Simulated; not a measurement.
`BBC` and `BB(C)F` differ in one atom or group.

PBE0-D4/def2-TZVP geometries, multiplicity 1.

```csv
property,`BBC`
HOMO energy (B3LYP/def2-TZVPP) / eV,-7.84
LUMO energy (ωB97M-V/def2-TZVPP) / eV,0.35
size of the dipole moment (B3LYP/def2-TZVPP) / D,0.71
LUMO energy (B3LYP/def2-TZVPP) / eV,-1.78
zero-point energy (PBE0-D4/def2-TZVP) / kJ/mol,177.0
HOMO–LUMO gap (B3LYP/def2-TZVPP) / eV,6.07
```

Problem. What does the change do to each property? (An estimate is asked.)

Solution. Computed: 
```csv
property,`BB(C)F`,shift
HOMO energy (B3LYP/def2-TZVPP) / eV,-7.84,0.00
LUMO energy (ωB97M-V/def2-TZVPP) / eV,-0.01,-0.36
size of the dipole moment (B3LYP/def2-TZVPP) / D,1.16,0.45
LUMO energy (B3LYP/def2-TZVPP) / eV,-2.19,-0.41
zero-point energy (PBE0-D4/def2-TZVP) / kJ/mol,163.9,-13.1
HOMO–LUMO gap (B3LYP/def2-TZVPP) / eV,5.64,-0.43
```

Dipoles are sizes alone; their direction can turn.

B3LYP here is the variant with VWN-RPA as its local correlation; programs differ in this.

Positive LUMOs are unbound, so they and the gaps depend on the basis.

Wall-clock times of runs on species here (9 atoms): PBE0-D4/def2-TZVPP single point (2 runs), 1.8 to 2 s each; PBE0-D4/def2-TZVP vibrational analysis (2 runs), 63 to 75 s each. They ran on 2 threads of AMD EPYC 7B13 or Arm Neoverse V1. The hosts were shared with other jobs. The program was a development build.
